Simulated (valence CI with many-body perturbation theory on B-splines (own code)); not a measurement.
At2+: E2, E3, M1, M2 decay

Method: valence CI with perturbative core correlation (CI+MBPT): five valence electrons over a frozen Dirac-Fock core [Xe] 4f14 5d10, radial functions for each j: 9 s, 9 p, 8 d, 6 f, 3 g, 1 h, with the one-electron correlation potential Σ1, the two-electron term Σ2, the three-electron term Σ3, Breit, model QED; selected CI, second order for the rest, scaled by the run's own slope (own B-spline code, finite nucleus).

No measured spectrum was set against this ion. As an estimate, levels hold to about 250 cm⁻¹ or 0.2 % of their energy and the worst to 1 %, as in measured heavy ions of charge 2 to 7. Core correlation moves these levels by up to 10000 cm⁻¹, and in measured spectra 5 to 20 % of such shifts remained as error; rates that hang on mixing are uncertain with them. Among the levels kept, up to 1000 cm⁻¹ of a level comes from second order outside the variational space, and about a tenth of that is noise between levels of different J, which matters for small intervals.

Lines 1 to 20 of 20 in falling wavelength, among levels below 19.804 eV, chosen from the decays that carry over 1 % of a level's rate. Wavelengths and rates use the calculated energies, so an error of 200 cm⁻¹ moves a line at 4301 nm by 8.6 % and its rate by three times that or more. Electric multipoles are in the length gauge, E1 and E2 with the static RPA response of the core. S is in atomic units (e²a₀⁴ for E2 and M2, e²a₀⁶ for E3), for M1 in squared Bohr magnetons. Weak lines are less certain than strong ones. Lines between different terms over intervals too small for the method are left out, as are lines whose strength nearly cancels. The highest levels of a list are the least certain.

Levels are named by their leading jj configuration (3d3/2^4 stands for four electrons in 3d with j = 3/2), which in mixed levels can hold well under half, so a name can repeat and another be missing. Letters in brackets count levels of one name in rising energy.

| λ vac (nm) | Upper | Lower | Type | A (s⁻¹) | S (a.u.) |
| --- | --- | --- | --- | --- | --- |
| 4301 | (6s^2 6p1/2 6p3/2 6d5/2) J=9/2 | (6s^2 6p1/2 6p3/2 6d3/2) J=7/2 | M1 | 6.70e-02 | 1.98e+00 |
| 1993 | (6s^2 6p1/2 6p3/2 6d5/2) J=9/2 | (6s^2 6p1/2 6p3/2 6d5/2) J=7/2 [a] | M1 | 1.55e+00 | 4.54e+00 |
| 1682 | (6s^2 6p1/2 6p3/2^2) J=5/2 | (6s^2 6p1/2 6p3/2^2) J=3/2 | M1 | 1.20e+00 | 1.27e+00 |
| 547.3 | (6s^2 6p1/2 6p3/2 6d5/2) J=9/2 | (6s 6p1/2^2 6p3/2^2) J=5/2 | E2 | 1.55e-01 | 6.81e+00 |
| 430.2 | (6s^2 6p1/2 6p3/2^2) J=3/2 | (6s^2 6p1/2^2 6p3/2) J=3/2 | M1 | 2.71e+02 | 3.20e+00 |
| 417.7 | (6s^2 6p3/2^3) J=3/2 | (6s^2 6p1/2 6p3/2^2) J=1/2 | M1 | 7.32e+01 | 7.92e-01 |
| 352.2 | (6s^2 6p1/2 6p3/2 6d5/2) J=9/2 | (6s^2 6p1/2^2 6d5/2) J=5/2 | E2 | 3.12e+00 | 1.51e+01 |
| 342.6 | (6s^2 6p1/2 6p3/2^2) J=5/2 | (6s^2 6p1/2^2 6p3/2) J=3/2 | M1 | 5.21e+01 | 4.66e-01 |
| 342.6 | (6s^2 6p1/2 6p3/2^2) J=5/2 | (6s^2 6p1/2^2 6p3/2) J=3/2 | E2 | 1.35e+01 | 3.42e+01 |
| 337.2 | (6s^2 6p3/2^2 6d5/2) J=9/2 | (6s^2 6p1/2 6p3/2 6d5/2) J=9/2 | M1 | 2.10e+02 | 2.98e+00 |
| 304.2 | (6s^2 6p3/2^3) J=3/2 | (6s^2 6p1/2 6p3/2^2) J=5/2 | M1 | 1.53e+02 | 6.41e-01 |
| 304.2 | (6s^2 6p3/2^3) J=3/2 | (6s^2 6p1/2 6p3/2^2) J=5/2 | E2 | 6.04e+01 | 5.62e+01 |
| 288.4 | (6s^2 6p3/2^2 6d5/2) J=9/2 | (6s^2 6p1/2 6p3/2 6d5/2) J=7/2 [a] | M1 | 2.31e+02 | 2.06e+00 |
| 262.3 | (6s^2 6p1/2 6p3/2^2) J=1/2 | (6s^2 6p1/2^2 6p3/2) J=3/2 | M1 | 3.46e+02 | 4.63e-01 |
| 262.3 | (6s^2 6p1/2 6p3/2^2) J=1/2 | (6s^2 6p1/2^2 6p3/2) J=3/2 | E2 | 3.14e+01 | 6.97e+00 |
| 257.6 | (6s^2 6p3/2^3) J=3/2 | (6s^2 6p1/2 6p3/2^2) J=3/2 | M1 | 7.24e+02 | 1.84e+00 |
| 257.6 | (6s^2 6p3/2^3) J=3/2 | (6s^2 6p1/2 6p3/2^2) J=3/2 | E2 | 2.14e+01 | 8.68e+00 |
| 161.1 | (6s^2 6p3/2^3) J=3/2 | (6s^2 6p1/2^2 6p3/2) J=3/2 | M1 | 2.01e+01 | 1.24e-02 |
| 100.6 | (6s^2 6p1/2 6p3/2 6d5/2) J=9/2 | (6s^2 6p1/2 6p3/2^2) J=5/2 | M2 | 4.61e-01 | 4.24e-03 |
| 77.76 | (6s^2 6p1/2 6p3/2 6d5/2) J=9/2 | (6s^2 6p1/2^2 6p3/2) J=3/2 | E3 | 1.40e-01 | 7.67e+02 |

Time and hardware: the calculation behind this needed 15 min (wall time) on one thread of Intel Xeon at 2.3 GHz. The host was shared with other jobs, which can slow a run.
